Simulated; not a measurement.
W(NMe)Cl4 (CH₃Cl₄NW). Total charge 0; singlet. Geometry PBE-D4/def2-SVP.

```
atom   x (Å)   y (Å)   z (Å)
  W1  -1.023  -0.789  -0.347
  N2   0.288   0.229   0.109
  C3   1.373   1.060   0.470
  H4   2.332   0.590   0.164
  H5   1.283   2.047  -0.034
  H6   1.387   1.220   1.569
 Cl7  -2.854   0.238   0.673
 Cl8  -1.083  -2.355   1.381
 Cl9   0.035  -2.417  -1.638
Cl10  -1.738   0.176  -2.347
```

In the def2 sets W takes a core potential; there is no spin–orbit coupling. LC-ωPBE has ω = 0.4 bohr⁻¹. The restricted singlet is unstable towards broken spin symmetry in Hartree–Fock (as tested in another run); at PBE-D4/def2-SVP, PBE-D4/def2-TZVPD, PBE0-D4/def2-TZVP, PBE0-D4/def2-TZVPD and others this wasn't settled.

Task: Estimate the orbital energies around the gap (eV) with PBE-D4/def2-SVP, PBE-D4/def2-TZVPD, PBE0-D4/def2-TZVP, PBE0-D4/def2-TZVPD, LC-ωPBE/def2-TZVP.

Result: 
```json
{"orbital": "HOMO−13", "PBE-D4/def2-SVP": "-10.67", "PBE-D4/def2-TZVPD": "-10.74", "PBE0-D4/def2-TZVP": "-12.30", "PBE0-D4/def2-TZVPD": "-12.32", "LC-ωPBE/def2-TZVP": "-15.34"}
{"orbital": "HOMO−12", "PBE-D4/def2-SVP": "-10.42", "PBE-D4/def2-TZVPD": "-10.47", "PBE0-D4/def2-TZVP": "-12.01", "PBE0-D4/def2-TZVPD": "-12.03", "LC-ωPBE/def2-TZVP": "-15.00"}
{"orbital": "HOMO−11", "PBE-D4/def2-SVP": "-9.88", "PBE-D4/def2-TZVPD": "-9.93", "PBE0-D4/def2-TZVP": "-11.42", "PBE0-D4/def2-TZVPD": "-11.43", "LC-ωPBE/def2-TZVP": "-14.50"}
{"orbital": "HOMO−10", "PBE-D4/def2-SVP": "-9.75", "PBE-D4/def2-TZVPD": "-9.80", "PBE0-D4/def2-TZVP": "-11.33", "PBE0-D4/def2-TZVPD": "-11.34", "LC-ωPBE/def2-TZVP": "-14.35"}
{"orbital": "HOMO−9", "PBE-D4/def2-SVP": "-9.75", "PBE-D4/def2-TZVPD": "-9.80", "PBE0-D4/def2-TZVP": "-11.32", "PBE0-D4/def2-TZVPD": "-11.34", "LC-ωPBE/def2-TZVP": "-14.35"}
{"orbital": "HOMO−8", "PBE-D4/def2-SVP": "-8.75", "PBE-D4/def2-TZVPD": "-8.89", "PBE0-D4/def2-TZVP": "-10.31", "PBE0-D4/def2-TZVPD": "-10.33", "LC-ωPBE/def2-TZVP": "-13.22"}
{"orbital": "HOMO−7", "PBE-D4/def2-SVP": "-8.75", "PBE-D4/def2-TZVPD": "-8.89", "PBE0-D4/def2-TZVP": "-10.31", "PBE0-D4/def2-TZVPD": "-10.33", "LC-ωPBE/def2-TZVP": "-13.22"}
{"orbital": "HOMO−6", "PBE-D4/def2-SVP": "-8.57", "PBE-D4/def2-TZVPD": "-8.70", "PBE0-D4/def2-TZVP": "-10.14", "PBE0-D4/def2-TZVPD": "-10.16", "LC-ωPBE/def2-TZVP": "-13.13"}
{"orbital": "HOMO−5", "PBE-D4/def2-SVP": "-7.74", "PBE-D4/def2-TZVPD": "-7.86", "PBE0-D4/def2-TZVP": "-9.16", "PBE0-D4/def2-TZVPD": "-9.18", "LC-ωPBE/def2-TZVP": "-11.96"}
{"orbital": "HOMO−4", "PBE-D4/def2-SVP": "-7.74", "PBE-D4/def2-TZVPD": "-7.86", "PBE0-D4/def2-TZVP": "-9.16", "PBE0-D4/def2-TZVPD": "-9.18", "LC-ωPBE/def2-TZVP": "-11.87"}
{"orbital": "HOMO−3", "PBE-D4/def2-SVP": "-7.65", "PBE-D4/def2-TZVPD": "-7.79", "PBE0-D4/def2-TZVP": "-9.15", "PBE0-D4/def2-TZVPD": "-9.17", "LC-ωPBE/def2-TZVP": "-11.87"}
{"orbital": "HOMO−2", "PBE-D4/def2-SVP": "-7.28", "PBE-D4/def2-TZVPD": "-7.40", "PBE0-D4/def2-TZVP": "-8.70", "PBE0-D4/def2-TZVPD": "-8.71", "LC-ωPBE/def2-TZVP": "-11.40"}
{"orbital": "HOMO−1", "PBE-D4/def2-SVP": "-7.28", "PBE-D4/def2-TZVPD": "-7.40", "PBE0-D4/def2-TZVP": "-8.69", "PBE0-D4/def2-TZVPD": "-8.71", "LC-ωPBE/def2-TZVP": "-11.40"}
{"orbital": "HOMO", "PBE-D4/def2-SVP": "-7.00", "PBE-D4/def2-TZVPD": "-7.14", "PBE0-D4/def2-TZVP": "-8.43", "PBE0-D4/def2-TZVPD": "-8.44", "LC-ωPBE/def2-TZVP": "-11.16"}
{"orbital": "LUMO", "PBE-D4/def2-SVP": "-4.81", "PBE-D4/def2-TZVPD": "-4.94", "PBE0-D4/def2-TZVP": "-4.30", "PBE0-D4/def2-TZVPD": "-4.33", "LC-ωPBE/def2-TZVP": "-2.31"}
{"orbital": "LUMO+1", "PBE-D4/def2-SVP": "-2.94", "PBE-D4/def2-TZVPD": "-3.07", "PBE0-D4/def2-TZVP": "-2.38", "PBE0-D4/def2-TZVPD": "-2.42", "LC-ωPBE/def2-TZVP": "-0.41"}
{"orbital": "LUMO+2", "PBE-D4/def2-SVP": "-2.94", "PBE-D4/def2-TZVPD": "-3.07", "PBE0-D4/def2-TZVP": "-2.38", "PBE0-D4/def2-TZVPD": "-2.42", "LC-ωPBE/def2-TZVP": "-0.40"}
{"orbital": "LUMO+3", "PBE-D4/def2-SVP": "-2.38", "PBE-D4/def2-TZVPD": "-2.72", "PBE0-D4/def2-TZVP": "-2.02", "PBE0-D4/def2-TZVPD": "-2.05", "LC-ωPBE/def2-TZVP": "-0.06"}
{"orbital": "LUMO+4", "PBE-D4/def2-SVP": "-1.66", "PBE-D4/def2-TZVPD": "-1.92", "PBE0-D4/def2-TZVP": "-1.11", "PBE0-D4/def2-TZVPD": "-1.20", "LC-ωPBE/def2-TZVP": "0.91"}
{"orbital": "LUMO+5", "PBE-D4/def2-SVP": "-0.12", "PBE-D4/def2-TZVPD": "-0.83", "PBE0-D4/def2-TZVP": "0.35", "PBE0-D4/def2-TZVPD": "-0.25", "LC-ωPBE/def2-TZVP": "2.28"}
```

Wall time of the runs with 10 atoms in the input: PBE-D4/def2-SVP single point, 2.6 s; LC-wPBE/def2-TZVP single point, 7.5 s; PBE-D4/def2-TZVPD single point, 8.5 s; PBE0-D4/def2-TZVP single point, 14 s; PBE0-D4/def2-TZVPD single point, 15 s. They ran on 4 threads of Arm Neoverse V1. Launch command: `dft run in.yaml --threads 4 --pin off --events-out ev --progress --plain --max-ram 4787MiB`. Each time covers all that its run computed. The hosts were shared, so the times are rough. The program was a development build.
